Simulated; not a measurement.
Results of a calculation; reference values are marked as such.
Te V, configuration [Kr] 4d10 5s2 (the NIST ground configuration). Level of theory: non-relativistic Kohn-Sham, PBE, spin-unpolarised, spherical densities, point nucleus; relativity is left out, which matters for an element this heavy (a radial shooting solver on a logarithmic mesh with Libxc functionals).

Local quantities along the radius. ELF = 1/(1 + alpha^2) is the electron localisation function; alpha = (tau - tau_W)/tau_unif compares the Pauli kinetic energy density with that of the uniform gas; s = |grad rho|/(2 (3 pi^2)^(1/3) rho^(4/3)) is the reduced gradient.

r (bohr)	ELF	alpha	s
0.002562	0.999	0.02445	0.3967
0.002935	0.999	0.02576	0.4018
0.003362	0.999	0.02735	0.4076
0.003883	0.999	0.02943	0.4148
0.004449	0.999	0.03187	0.4228
0.005097	0.999	0.03492	0.4320
0.005886	0.998	0.03904	0.4435
0.006744	0.998	0.04408	0.4561
0.007726	0.997	0.05064	0.4708
0.008923	0.996	0.05998	0.4891
0.01022	0.995	0.07206	0.5094
0.01181	0.992	0.09002	0.5343
0.01353	0.987	0.1144	0.5616
0.0155	0.978	0.1501	0.5925
0.0179	0.959	0.2074	0.6284
0.0205	0.922	0.2909	0.6635
0.02349	0.851	0.4188	0.6952
0.02713	0.720	0.6239	0.7151
0.03108	0.556	0.8935	0.7062
0.03561	0.409	1.202	0.6539
0.04113	0.325	1.442	0.5470
0.04712	0.323	1.448	0.4235
0.05441	0.401	1.223	0.3202
0.06234	0.527	0.9472	0.2788
0.07142	0.651	0.7322	0.2895
0.08249	0.729	0.6090	0.3386
0.0945	0.741	0.5908	0.4028
0.1083	0.685	0.6777	0.4676
0.125	0.546	0.9118	0.5081
0.1433	0.396	1.234	0.4794
0.1654	0.330	1.425	0.3652
0.1895	0.393	1.242	0.2546
0.2172	0.547	0.9096	0.2245
0.2508	0.697	0.6599	0.2805
0.2873	0.760	0.5624	0.3853
0.3292	0.737	0.5970	0.5225
0.3802	0.569	0.8696	0.6741
0.4356	0.296	1.541	0.7120
0.499	0.183	2.111	0.4868
0.5763	0.319	1.461	0.2128
0.6603	0.607	0.8053	0.1967
0.7625	0.760	0.5612	0.3120
0.8736	0.774	0.5409	0.4549
1.001	0.710	0.6391	0.6135
1.156	0.564	0.8800	0.7933
1.324	0.389	1.255	0.9516
1.517	0.267	1.655	1.063
1.752	0.244	1.759	1.148
2.007	0.319	1.460	1.308
2.3	0.470	1.063	1.665
2.656	0.638	0.7526	2.381
3.043	0.745	0.5846	3.602
3.514	0.794	0.5086	6.077
4.026	0.788	0.5194	10.87
4.613	0.718	0.6266	21.38
5.327	0.538	0.9265	49.25

On this mesh the ELF has minima near r = 0.047, 0.17, 0.50, 1.8 bohr, which separate the shells, and maxima near 0.095 (0.74), 0.29 (0.76), 0.87 (0.77), 3.5 (0.79).

The run behind this took 0.08 s of wall time on one thread of Arm Neoverse V2. The host was shared, so the time is rough.
